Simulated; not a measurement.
`CC[N](C)[AlH2]` + `[OH][GaH2]` → `[AlH2][O][GaH2]` + `CCNC` at 600 K and 1 bar (ligand exchange at the Al–N bond).

Gas-phase electronic energies from the program, PBE0-D4/def2-TZVP geometries. CBS: MP2 limit from def2 TZ/QZ plus the TZ coupled-cluster correction, frozen cores. For Ga outer-core shells are correlated without core-valence functions, which leaves a few kJ/mol of doubt a bond. Scalar relativity is left out up to krypton. Each species was taken in one conformer, which may not be the lowest.

```json
{"species": "`CC[N](C)[AlH2]`", "CCSD(T)/CBS energy (Eh)": "-416.90182", "H − E (kJ/mol)": "398.1", "S (J/(mol·K))": "457.6"}
{"species": "`[OH][GaH2]`", "CCSD(T)/CBS energy (Eh)": "-2000.92981", "H − E (kJ/mol)": "103.5", "S (J/(mol·K))": "310.5"}
{"species": "`[AlH2][O][GaH2]`", "CCSD(T)/CBS energy (Eh)": "-2243.58748", "H − E (kJ/mol)": "131.4", "S (J/(mol·K))": "400.6"}
{"species": "`CCNC`", "CCSD(T)/CBS energy (Eh)": "-174.26710", "H − E (kJ/mol)": "371.8", "S (J/(mol·K))": "385.5"}
```

H − E and S are ideal-gas, rigid-rotor, harmonic terms from PBE0-D4/def2-TZVP, for one conformer and one mirror image of each species. 1 Eh = 2625.50 kJ/mol, R = 8.31446 J/(mol·K).

Problem. By hand: ΔE, ΔH, ΔS and ΔG.

Solution. ΔE = (-2243.58748) + (-174.26710) − (-416.90182) − (-2000.92981) = -0.02295 Eh = -60.3 kJ/mol. Δ(H − E) = 131.4 + 371.8 − 398.1 − 103.5 = 1.6, so ΔH = -58.7 kJ/mol. ΔS = 400.6 + 385.5 − 457.6 − 310.5 = 18.0 J/(mol·K). ΔG = -58.7 − 600 × (18.0)/1000 = -69.5 kJ/mol.

Problem. By hand: the equilibrium constant, and the temperature at which ΔG would vanish if ΔH and ΔS stayed fixed.

Solution. log₁₀ K = −ΔG/(RT ln 10) = 6.1. ΔH and −TΔS have one sign here, so there is no such temperature.

ΔH outweighs TΔS. A doubt of 5 kJ/mol in ΔE shifts log₁₀ K by 0.4 here. Other conformers and mirror images would add mixing entropy, several J/(mol·K) or more a flexible species. These are equilibria of isolated gas molecules and say nothing of rates. Largest T1 diagnostic: 0.015 (customary marks: 0.02 for closed shells, 0.045 for open ones).

Wall times of runs on species here (5 to 15 atoms): PBE0-D4/def2-TZVP relaxation (4 runs), 13 to 28 s each; PBE0-D4/def2-TZVP vibrational analysis (4 runs), 65 s to 3 min each. They ran on 2 to 4 threads of Arm Neoverse V2 (where recorded). Some hosts were shared, and the program was a development build.
